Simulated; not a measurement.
Program: an electronic-structure code. Geometries: PBE0-D4/def2-TZVP. ΔE: electronic, gas phase. CCSD(T)/CBS adds triple-zeta CCSD(T) − MP2 to the extrapolated MP2 energy (def2 sets, frozen cores). DFT in def2-TZVPP. B3LYP here is the variant with VWN-RPA as its local correlation; programs differ in this. Elements past krypton have def2 core potentials. For Sn outer-core shells are correlated without core-valence functions, which leaves a few kJ/mol of doubt a bond. Each species was taken in one conformer, which may not be the lowest.

Reaction (redistribution): `C[O][Sn]([F])([F])[O]C` + `N[SiH2]N[SiH2]Cl` → `C[O][Sn]([NH2])([F])[F]` + `CO[SiH2]N[SiH2]Cl`

Is it downhill or uphill in electronic energy at CCSD(T)/CBS, and by how much? (Best estimate.)

The calculation gave: Downhill: ΔE = -0.43 eV.

What do these levels give: r2SCAN-D4, PBE0-D4, B3LYP-D4, ωB97M-V, B2PLYP, r2SCAN, B3LYP, SCS-MP2/def2-TZVPP, HF/def2-QZVPP, MP2/def2-QZVPP, SCS-MP2/def2-QZVPP, CCSD/CBS(def2)? (Best estimate.)

Computed: r2SCAN-D4 -0.42, PBE0-D4 -0.45, B3LYP-D4 -0.46, ωB97M-V -0.47, B2PLYP -0.44, r2SCAN -0.42, B3LYP -0.42, SCS-MP2/def2-TZVPP -0.46, HF/def2-QZVPP -0.45, MP2/def2-QZVPP -0.45, SCS-MP2/def2-QZVPP -0.43, CCSD/CBS(def2) -0.44 eV.

Largest T1 diagnostic among the species: 0.015.

The D4 term adds −0.03 eV with B3LYP and −0.02 eV with PBE0; it sums over pairs of atoms, weighted by their polarisabilities, and B3LYP, whose exchange is more repulsive, gets the larger term. From PBE to PBE0 (25 % exact exchange), in def2-TZVPP and without D4, ΔE moves by −0.04 eV.

Wall-clock times of runs on species here (11 to 14 atoms): PBE0-D4/def2-TZVPP single point (4 runs), 3.1 to 5.5 s each on 2 to 4 threads, plus one NVIDIA H100 GPU for 2 of the runs; PBE0-D4/def2-TZVP vibrational analysis (2 runs), 98 s to 1.8 min each on one NVIDIA H100 GPU, with 2 threads. They ran on AMD EPYC 7R13 or Arm Neoverse V1 (where recorded). Some hosts and some GPUs were shared, so the times are rough. The program was a development build.
